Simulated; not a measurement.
Al2Br4Cl2, singlet, at a GFN2-xTB geometry (such geometries of metal compounds can be far from the true shape); PBE0/pcseg-1 run with an electronic-structure code.

The input:
Input:
```yaml
crystal:
  periodic: [false, false, false]
  atoms:
    - {symbol: Al, position_ang: [1.57595536, 0.00517341, 0.00804786]}
    - {symbol: Al, position_ang: [-1.57595536, -0.00517341, -0.00804786]}
    - {symbol: Cl, position_ang: [-0.00501825, 1.56010127, -0.02019171]}
    - {symbol: Br, position_ang: [2.60933037, -0.00076430, 2.00133907]}
    - {symbol: Br, position_ang: [2.62957257, 0.01796212, -1.97458581]}
    - {symbol: Cl, position_ang: [0.00501825, -1.56010127, 0.02019171]}
    - {symbol: Br, position_ang: [-2.62979808, 0.05214538, 1.97367844]}
    - {symbol: Br, position_ang: [-2.60910486, -0.06934319, -2.00043169]}
basis:
  gaussian:
    orbitals: pcseg-1.json
hamiltonian:
  xc: pbe0
```
The basis file holds pcseg-1 in the JSON format of the Basis Set Exchange.

It wrote (shortened):

```
Functional definition: PBE0
1647 factors; integrals over basis functions are off by at most 7.9e-4 eV
mean field evaluation 1: about -318354.7614 eV, gradient 1.8e1 eV
mean field evaluation 2: about -318354.9474 eV, gradient 1.7e1 eV
mean field evaluation 4: about -318355.7473 eV, gradient 6.3e-1 eV
mean field evaluation 8: about -318355.8309 eV, gradient 6.7e-2 eV
mean field evaluation 16: about -318355.8309 eV, gradient 4.1e-5 eV
mean field -318355.83086915 eV, -11699.3609951087 hartree, gradient 3.9e-5 eV, S^2 0.000000; 0 other end points of the search recorded, 0 dependent functions left out
reference -318355.83091237 eV, -11699.3609966971 hartree; 100, 100 occupied and 80, 80 virtual orbitals, 1647 factors
Total energy: -318355.83091237 eV, -11699.3609966971 hartree
```
